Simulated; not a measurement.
Ne IV, 7 electrons, occupied as [He] 2s2 2p3. Calculated with a radial shooting solver on a logarithmic mesh with Libxc functionals: non-relativistic Kohn-Sham, OLYP, spin-polarised, spherical densities, point nucleus; open shells are filled with parallel spins first.

Unscreened Slater integrals over Kohn-Sham orbitals (cm^-1). They are taken over the spin-up orbitals.

F0(2p,2p): 271030
F2(2p,2p): 126080
F0(2p,2s): 259930
G1(2p,2s): 156380
F0(2p,1s): 378350
G1(2p,1s): 50514
F0(2s,2s): 252680
F0(2s,1s): 355900
G0(2s,1s): 29362
F0(1s,1s): 1306400

Derived for the open shells (J is the average intra-shell exchange parameter used in DFT+U). 2p: J = F2/5 = 25220 cm^-1.

Time and hardware: the run behind this needed 0.06 s of wall time on one thread (processor not recorded).
